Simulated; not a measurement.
Problem. The mean radii <r> (bohr) of the occupied orbitals of an atom or ion are listed with their occupations. All-electron calculation, scalar-relativistic Kohn-Sham, LDA (Slater exchange, VWN5 correlation), spin-polarised, spherical densities, finite nucleus; Fermi nuclear charge, rms radius of each element as measured or else 0.836 A^(1/3) + 0.57 fm. Program: a radial shooting solver on a logarithmic mesh with Libxc functionals.

orbital  occ.      <r>
1s down     1  0.01143
1s up       1  0.01143
2s up       1  0.04794
2s down     1  0.04794
2p up       3  0.04635
2p down     3  0.04635
3s up       1   0.1242
3s down     1   0.1242
3p up       3   0.1312
3p down     3   0.1312
3d up       5   0.1202
3d down     5   0.1202
4s up       1   0.2659
4s down     1   0.2659
4p up       3   0.2917
4p down     3   0.2917
4d up       5   0.3011
4d down     5   0.3010
4f up       7   0.2892
4f down     7   0.2891
5s up       1   0.5320
5s down     1   0.5311
5p up       3   0.6025
5p down     3   0.6016
5d up       5   0.6796
5d down     5   0.6793
6s up       1    1.052
6s down     1    1.059
5f up       6   0.8148
6p up       3    1.223
6p down     3    1.233

Name the element and its charge. Open shells, if any, are filled with parallel spins first.

Solution. Z = 103, lawrencium, charge +11: Lr11+ in [Rn] 5f6. The 1s radius gives Z: for a bare nucleus <r> = (2 gamma + 1)/(2Z) with gamma = sqrt(1 - (Z/c)^2), 0.01126 bohr for Z = 103, and screening makes it slightly larger (0.01143 here). The occupations add up to 92, and the charge is Z minus that.

Cost: the run behind this took 0.39 s of wall time on one thread (processor not recorded).
